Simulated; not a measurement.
Reactions of CH4AlClO2, SMILES `C[O][Al]([OH])[Cl]`.

Computed with an electronic-structure code on PBE0-D4/def2-TZVP structures; ΔE is electronic, products minus reactants. CCSD(T)/CBS is the MP2 limit (def2-TZVPP, def2-QZVPP) plus CCSD(T) − MP2 in def2-TZVPP, frozen cores. This one scheme is used for every species, atoms too. DFT in def2-TZVPP. No spin–orbit coupling; open shells (•) take unrestricted orbitals. Spin–orbit coupling would lower the free atoms: a little for Al, C, Cl, O. Each species was taken in one conformer, which may not be the lowest.

```json
{"reaction": "`C[O][Al]([OH])[Cl]` + H₂ → `C[O][AlH][Cl]` + H₂O", "CCSD(T)/CBS(def2) (kcal/mol)": "?"}
{"reaction": "`C[O][Al]([OH])[Cl]` + `C=CBCl` → `C/C=C\\BCl` + `[OH][Al]([OH])[Cl]`", "CCSD(T)/CBS(def2) (kcal/mol)": "-17.1"}
{"reaction": "`C[O][Al]([OH])[Cl]` → `O[CH2][Al]([OH])[Cl]`", "CCSD(T)/CBS(def2) (kcal/mol)": "35.5"}
{"reaction": "`C[O][Al]([OH])[Cl]` → `C[O][Al][Cl]`• + `[OH]`•", "CCSD(T)/CBS(def2) (kcal/mol)": "?"}
{"reaction": "`C[O][Al]([OH])[Cl]` + `O[SiH3]` → `C[O][Al]([OH])[O][SiH3]` + HCl", "CCSD(T)/CBS(def2) (kcal/mol)": "0.8"}
{"reaction": "`C[O][Al]([OH])[Cl]` → Al• + C• + Cl• + 4 H• + 2 O•", "CCSD(T)/CBS(def2) (kcal/mol)": "832.3"}
{"reaction": "`C[O][Al]([OH])[Cl]` + NH₃ → `C[O][Al]([NH2])[Cl]` + H₂O", "CCSD(T)/CBS(def2) (kcal/mol)": "9.4"}
{"reaction": "`C[O][Al]([OH])[Cl]` + H₂S → `[OH][Al]([SH])[Cl]` + CH₃OH", "CCSD(T)/CBS(def2) (kcal/mol)": "4.2"}
{"reaction": "`C[O][Al]([OH])[Cl]` → `[OH][AlH][Cl]` + `C=O`", "CCSD(T)/CBS(def2) (kcal/mol)": "55.8"}
{"reaction": "`C[O][Al]([OH])[Cl]` + H₂O → `[OH][Al]([OH])[Cl]` + CH₃OH", "CCSD(T)/CBS(def2) (kcal/mol)": "?"}
```

Question: Fill in the missing values. (Estimate.)

Answer: the program gave: `C[O][Al]([OH])[Cl]` + H₂ → `C[O][AlH][Cl]` + H₂O: +25.8 kcal/mol; `C[O][Al]([OH])[Cl]` → `C[O][Al][Cl]`• + `[OH]`•: +132.3 kcal/mol; `C[O][Al]([OH])[Cl]` + H₂O → `[OH][Al]([OH])[Cl]` + CH₃OH: -0.2 kcal/mol.

Largest T1 diagnostic: 0.018, for Al•.

Wall-clock times of runs on species here (2 to 13 atoms): PBE0-D4/def2-TZVPP single point (20 runs), 0.05 to 3.6 s each on 2 to 4 threads, plus one NVIDIA H100 GPU for one of the runs; PBE0-D4/def2-TZVP vibrational analysis (18 runs), 0.15 s to 2.7 min each on 2 to 4 threads, plus one NVIDIA H100 GPU for one of the runs. They ran on various AMD EPYC, Arm Neoverse and Intel Xeon processors (where recorded). Some hosts and some GPUs were shared, so the times are rough. The program was a development build.
